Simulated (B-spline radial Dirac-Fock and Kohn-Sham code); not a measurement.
These are calculated numbers from a radial B-spline solver; the model is ΔSCF Dirac-Fock with Breit, self-energy and vacuum polarisation, finite nucleus, configuration average. Free neutral atoms.

Q: Order these X-ray lines by photon energy, lowest first.
A. U Lβ3
B. Po Lβ7
C. Kr Kβ2'
D. Ir Lγ2
E. Au Lγ1
F. Es Lβ7

A: D (12841.7 eV), E (13377.9 eV), B (13626.5 eV), C (14313.1 eV), A (17454.1 eV), F (19943.8 eV).
